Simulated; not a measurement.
Consider the formal exchange of groups at a Zn–C bond: `C/C=[C](/F)[ZnH]` + `CCl` → `Cl[CH2][ZnH]` + `C/C=C\F`.

Computed with an electronic-structure code on PBE0-D4/def2-TZVP structures; ΔE is electronic, products minus reactants. CCSD(T)/CBS adds triple-zeta CCSD(T) − MP2 to the extrapolated MP2 energy (def2 sets, frozen cores). This one scheme is used for every species. Double bonds are as drawn, so ΔE can hold a change between cis and trans. DFT in def2-TZVPP. B3LYP here is the variant with VWN-RPA as its local correlation; programs differ in this. Scalar relativity is left out up to krypton.

Is it downhill or uphill in electronic energy at CCSD(T)/CBS, and by how much? (Estimate.)

The calculation gave: Uphill: ΔE = +6.9 kJ/mol.

What do these levels give: PBE-D4, B3LYP-D4, ωB97M-V, B2PLYP, PBE, r2SCAN, PBE0, B3LYP, MP2/def2-TZVPP, SCS-MP2/def2-TZVPP, SCS-MP2/def2-QZVPP, MP2/CBS(def2)? (Estimate.)

Computed: PBE-D4 9.0, B3LYP-D4 9.3, ωB97M-V 8.3, B2PLYP 8.4, PBE 7.9, r2SCAN 8.3, PBE0 6.5, B3LYP 7.7, MP2/def2-TZVPP 8.6, SCS-MP2/def2-TZVPP 8.9, SCS-MP2/def2-QZVPP 7.8, MP2/CBS(def2) 6.6 kJ/mol.

Largest T1 diagnostic among the species: 0.014.

Wall times of runs on species here (5 to 10 atoms): PBE-D4/def2-TZVPP single point (4 runs), 1.4 to 3 s each; PBE0-D4/def2-TZVP vibrational analysis (3 runs), 16 to 86 s each. They ran on 2 to 4 threads of Arm Neoverse V1 or Arm Neoverse V2 (where recorded). Some hosts were shared, and the program was a development build.
